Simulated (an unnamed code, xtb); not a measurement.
C2H5BSe: 4 structures ranked

4 gas-phase structures of C2H5BSe, found in a search over its isomers (lower ones may exist). Each was relaxed with GFN2-xTB:

A. `C[C@@H]1B[Se]1`, a singlet
B. `B1CC[Se]1`, a singlet
C. `CB1C[Se]1`, a singlet
D. `CCB=[Se]`, a singlet

Problem. Estimate their order in r2SCAN-D4/def2-SVP energy at these geometries, lowest first.

Solution. Calculated order at r2SCAN-D4/def2-SVP: D (0.000), C (0.538), B (0.833), A (1.054) eV.

Energies above the lowest of each column, in eV; the last columns are at PBE0-D3(BJ)/pcseg-1 geometries and were run for some of them only (a dash: not run or not comparable):

| structure | GFN2-xTB | HF/STO-3G | r2SCAN-D4/def2-SVP | PBE0-D3(BJ)/pcseg-1 | CCSD(T)/def2-SVP + ΔMP2/def2-TZVPP |
| --- | --- | --- | --- | --- | --- |
| D | 0.000 | 0.000 | 0.000 | 0.000 | 0.000 |
| C | 1.021 | 0.779 | 0.538 | 0.568 | 0.599 |
| B | 0.648 | 0.328 | 0.833 | 0.781 | 0.790 |
| A | 0.870 | 1.257 | 1.054 | – | – |

Every level run on D puts it lowest or level with the lowest. Flexible structures stand in one conformer each, not always the lowest. Frequencies (PBE0-D3(BJ)/pcseg-1) were run for B, C, D alone. The ΔMP2 step shifts differences by up to 0.192 eV, which makes them less sure. ΔMP2 is the change of the MP2 energy from the smaller to the larger basis.

Over these structures GFN2-xTB departs from r2SCAN-D4/def2-SVP by 0.227 eV on average once a common shift is removed. The r2SCAN-D4/def2-SVP energy: about 1.1 s on a shared host (unnamed code).

Hardware for the timed runs behind this: 2 threads of Intel Xeon Platinum 8488C (Sapphire Rapids). The machines were shared with other jobs. The unnamed code was a development build.
